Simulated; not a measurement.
Neutral copernicium inside a hard spherical wall (all orbitals vanish at R), configuration held at [Rn] 5f14 6d10 7s2 and not refilled when levels cross. All-electron calculation, scalar-relativistic Kohn-Sham, PBEsol, spin-polarised, spherical densities, point nucleus. Program: a radial shooting solver on a logarithmic mesh with Libxc functionals. Eigenvalues in eV for spin up, with the zero of energy where the potential of the charges vanishes at infinity; a dash marks a level that is unbound or too diffuse for the functional's potential to be trusted. A positive occupied level is held by the wall or, in an anion where self-interaction has pushed it up, behind a barrier. The pressure on the wall is -dE/dV.

R (bohr) = free: E (hartree) -47059.5254; kinetic (hartree) 63547.592; e(5f) -72.334; e(6p) -61.086; e(7s) -9.495; e(6d) -8.051; e(7p, empty) -; e(7d, empty) -; pressure (GPa) 0
R (bohr) = 15: E (hartree) -47059.5254; kinetic (hartree) 63547.593; e(5f) -72.334; e(6p) -61.086; e(7s) -9.495; e(6d) -8.051; e(7p, empty) -0.750; e(7d, empty) -; pressure (GPa) < 0.0001
R (bohr) = 10: E (hartree) -47059.5254; kinetic (hartree) 63547.593; e(5f) -72.333; e(6p) -61.084; e(7s) -9.493; e(6d) -8.049; e(7p, empty) -0.624; e(7d, empty) 3.208; pressure (GPa) 0.000717
R (bohr) = 8: E (hartree) -47059.5249; kinetic (hartree) 63547.599; e(5f) -72.303; e(6p) -61.055; e(7s) -9.469; e(6d) -8.023; e(7p, empty) -0.301; e(7d, empty) 5.075; pressure (GPa) 0.0289
R (bohr) = 7: E (hartree) -47059.5229; kinetic (hartree) 63547.623; e(5f) -72.214; e(6p) -60.969; e(7s) -9.395; e(6d) -7.945; e(7p, empty) 0.138; e(7d, empty) 6.887; pressure (GPa) 0.191
R (bohr) = 6: E (hartree) -47059.5129; kinetic (hartree) 63547.717; e(5f) -71.894; e(6p) -60.661; e(7s) -9.123; e(6d) -7.668; e(7p, empty) 1.119; e(7d, empty) 10.054; pressure (GPa) 1.32
R (bohr) = 5: E (hartree) -47059.4607; kinetic (hartree) 63548.123; e(5f) -70.787; e(6p) -59.612; e(7s) -8.139; e(6d) -6.725; e(7p, empty) 3.583; e(7d, empty) 16.291; pressure (GPa) 10.0
R (bohr) = 4: E (hartree) -47059.1700; kinetic (hartree) 63549.939; e(5f) -67.018; e(6p) -56.149; e(7s) -4.466; e(6d) -3.536; e(7p, empty) 10.817; e(7d, empty) 30.869; pressure (GPa) 91.1
R (bohr) = 3.5: E (hartree) -47058.6533; kinetic (hartree) 63552.732; e(5f) -62.503; e(6p) -52.141; e(7s) 0.491; e(6d) 0.368; e(7p, empty) 19.583; e(7d, empty) 46.077; pressure (GPa) 306
R (bohr) = 3: E (hartree) -47057.2688; kinetic (hartree) 63559.517; e(5f) -54.067; e(6p) -44.897; e(7s) 11.234; e(6d) 8.058; e(7p, empty) 37.431; e(7d, empty) 73.750; pressure (GPa) 1160

Cost: 10 timed runs behind this took 0.41 to 0.48 s of wall time each (median 0.46 s), on one thread (processor not recorded).
